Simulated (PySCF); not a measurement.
Si(AsH2)(OH)3 (AsH₅O₃Si), SMILES O[Si](O)(O)[AsH2]. Atoms are numbered in the order given.

```xyz
10

O     -1.1412    -0.0198     1.8272
Si    -0.8423     0.1004     0.1962
O     -1.2377     1.5709    -0.4449
O     -1.8193    -1.0548    -0.4732
As     1.4165    -0.1687    -0.4011
H     -0.5393     0.4512     2.4105
H     -2.1808     1.7367    -0.5512
H     -2.1240    -1.7296     0.1412
H      1.6310    -1.2247     0.6804
H      1.8454     0.9587     0.5351
```

Geometry: PBE0-D3(BJ)/def2-SVP. This is a generated structure with no PubChem entry under its InChIKey; it may be hypothetical. Other conformers were not sampled.

All values below come from M06-2X/def2-TZVP (PySCF).

Atomic charges (e):

```
atom  meta-Löwdin  Mulliken
----  -----------  --------
O1          -0.78         …
Si2          1.37         …
O3          -0.77         …
O4          -0.77         …
As5         -0.10         …
H6           0.36      0.34
H7           0.36      0.34
H8           0.36      0.34
H9          -0.01      0.07
H10         -0.01      0.07
```

Question: Fill in the missing entries. (The exact figures need the calculation; the answer reports its results.)

Answer: 
- O1, Mulliken: -0.54
- Si2, Mulliken: 0.74
- O3, Mulliken: -0.54
- O4, Mulliken: -0.55
- As5, Mulliken: -0.27

Computed Mayer and Wiberg (Löwdin basis) orders of the bonds:
| bond | Mayer | Wiberg |
|---|---|---|
| O1–Si2 | 1.15 | 1.64 |
| Si2–O3 | 1.20 | 1.67 |
| Si2–O4 | 1.18 | 1.65 |
| Si2–As5 | 1.02 | 1.28 |
| O1–H6 | 0.87 | 1.02 |
| O3–H7 | 0.86 | 1.01 |
| O4–H8 | 0.86 | 1.01 |
| As5–H9 | 0.95 | 0.97 |
| As5–H10 | 0.95 | 0.97 |
